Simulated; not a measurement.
The O4–H5 bond of GaH5O2 (SMILES O.[OH][GaH2]) is stretched (multiplicity 1, the rest rigid).
Geometry at rest (charge 0, multiplicity 1):
```xyz
8

Ga     0.4684    -0.2602    -0.1640
H      0.8584    -1.5572     0.6207
H      1.4224     0.7688    -0.8582
O     -1.2645    -0.2066    -0.8197
H     -1.7315    -1.0457    -0.7851
O     -0.4406     1.0721     1.3246
H     -1.2664     0.9820     0.8045
H     -0.1617     1.9942     1.2641
```

Frozen-core correlation. Filled d and f shells under p-block atoms count as core.

Codes used: unnamed code (Gaussian basis) for Hartree–Fock, density functionals and correlated methods. Each number belongs to the level named beside it.

Energies above the point at 0.961 Å (the B3LYP-D3(BJ) bond length), FIC-MRCISD+Q on CASSCF(4,3)/cc-pVTZ (kcal/mol): 6.46 at 0.865 Å; 5.01 at 1.057 Å; 119.53 at 3.075 Å.

**Question.** Take the last value as the depth D of a Morse curve D(1 − e^(−a(R − R₀)))², fit a and R₀ to the two near points, and test it at 1.297 and 1.682 Å.

**Answer.** 
With D = 119.5, both near points (counted from the curve's value at 0.961 Å) are met by a = 2.28 Å⁻¹ and R₀ = 0.956 Å, so k = 2Da² = 1247 kcal/(mol Å²). The curve then gives 35.0 and 78.3 kcal/mol; the level itself gives 35.7 and 83.2, so Morse is off by -0.7 and -4.9.

Doubts at one or more of the structures used: active orbitals that take no part (FIC-MRCISD+Q on CASSCF(4,3)/cc-pVTZ).

The program is a quantum-chemistry and plane-wave code.
